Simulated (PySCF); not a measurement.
C3H8Se, SMILES CC[Se]C. Atoms are numbered in the order given.

```xyz
12

Se     0.0675     0.2733     0.7092
C     -1.3069     1.1973    -0.3413
H     -1.5876     2.0976     0.2226
H     -2.1921     0.5563    -0.4604
H     -0.9215     1.4973    -1.3251
C      0.2602    -1.3080    -0.4552
C      0.8951    -1.0246    -1.8095
H     -0.7367    -1.7639    -0.5595
H      0.8753    -2.0037     0.1363
H      1.8961    -0.5818    -1.6940
H      0.2860    -0.3266    -2.4048
H      0.9942    -1.9558    -2.3936
```

Geometry: B3LYP-D3(BJ)/def2-SVP. One conformer was computed; it need not be the lowest.

The numbers are results of PySCF with B3LYP/def2-TZVP, not measurements.

Atomic charges (e):

| atom | meta-Löwdin | IAO |
|---|---|---|
| Se1 | 0.08 | 0.12 |
| C2 | -0.42 | -0.52 |
| H3 | 0.13 | 0.16 |
| H4 | 0.12 | 0.15 |
| H5 | 0.12 | 0.15 |
| C6 | -0.26 | -0.35 |
| C7 | -0.32 | -0.40 |
| H8 | 0.11 | 0.14 |
| H9 | 0.12 | 0.15 |
| H10 | 0.11 | 0.14 |
| H11 | 0.11 | 0.13 |
| H12 | 0.11 | 0.14 |

Computed Mayer and Wiberg (Löwdin basis) orders of the bonds:
```csv
bond,Mayer,Wiberg
Se1–C2,1.05,1.44
C2–H3,0.96,0.94
C2–H4,0.96,0.94
C2–H5,0.96,0.94
Se1–C6,1.05,1.37
C6–C7,0.96,1.35
C6–H8,0.96,0.88
C6–H9,0.96,0.88
C7–H10,0.97,0.91
C7–H11,0.98,0.91
C7–H12,0.96,0.90
```
